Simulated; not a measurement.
Al(SMe2)H3 (C₂H₉AlS), 13 atoms. Hardware: 4 threads of Arm Neoverse V1 on a shared host.

Correlated methods freeze 12 core orbitals.

Task: How many basis functions does each of these runs have, and roughly what does it cost? PBE-D4/def2-TZVP, charge 1 doublet at the geometry of the charge 0 singlet, energy, from earlier orbitals; PBE-D4/def2-SVP, charge 0 singlet, energy, from earlier orbitals; PBE0-D4/def2-SVP, charge 0 singlet, energy, from earlier orbitals; PBE0-D4/def2-TZVP, charge 1 doublet at the geometry of the charge 0 singlet, energy, from earlier orbitals; PBE0-D4/def2-SVP, charge 1 doublet at the geometry of the charge 0 singlet, energy with a search over starts; BLYP-D4/def2-TZVP, charge 0 singlet, energy, from earlier orbitals; RPA@PBE/def2-TZVP, charge 0 singlet, energy, from earlier orbitals; ωB97M-V/def2-TZVP, charge 0 singlet, energy, from earlier orbitals; ωB97X-V/def2-TZVP, charge 0 singlet, energy, from earlier orbitals; r2SCAN-D4/def2-TZVP, charge 1 doublet at the geometry of the charge 0 singlet, energy, from earlier orbitals; LDA (SPW92)/def2-TZVP, charge 0 singlet, energy, from earlier orbitals; r2SCAN-D4/def2-TZVPD, charge 0 singlet, energy, from earlier orbitals.

Result: Other jobs shared the machine, so times can vary by a factor of up to 3. A dash marks memory too small to be measured apart from the calling script's.

| run | functions | fitting or Cholesky vectors | wall time | peak host memory (GiB) |
| --- | --- | --- | --- | --- |
| PBE-D4/def2-SVP, charge 0 singlet, energy, from earlier orbitals | 109 | 1236 | 1 s | – |
| LDA (SPW92)/def2-TZVP, charge 0 singlet, energy, from earlier orbitals | 190 | 1276 | 1.1 s | – |
| PBE0-D4/def2-SVP, charge 0 singlet, energy, from earlier orbitals | 109 | 1272 | 1.2 s | – |
| BLYP-D4/def2-TZVP, charge 0 singlet, energy, from earlier orbitals | 190 | 1276 | 1.9 s | – |
| PBE-D4/def2-TZVP, charge 1 doublet at the geometry of the charge 0 singlet, energy, from earlier orbitals | 190 | 1276 | 3.7 s | – |
| RPA@PBE/def2-TZVP, charge 0 singlet, energy, from earlier orbitals | 190 | 1291 | 3.8 s | – |
| r2SCAN-D4/def2-TZVPD, charge 0 singlet, energy, from earlier orbitals | 244 | 1364 | 5.5 s | – |
| PBE0-D4/def2-TZVP, charge 1 doublet at the geometry of the charge 0 singlet, energy, from earlier orbitals | 190 | 1306 | 6 s | 0.59 |
| ωB97X-V/def2-TZVP, charge 0 singlet, energy, from earlier orbitals | 190 | 1286 | 6.5 s | 0.55 |
| ωB97M-V/def2-TZVP, charge 0 singlet, energy, from earlier orbitals | 190 | 1279 | 7.5 s | 0.57 |
| r2SCAN-D4/def2-TZVP, charge 1 doublet at the geometry of the charge 0 singlet, energy, from earlier orbitals | 190 | 1276 | 8.5 s | – |
| PBE0-D4/def2-SVP, charge 1 doublet at the geometry of the charge 0 singlet, energy with a search over starts | 109 | 1078 | 15 s | – |
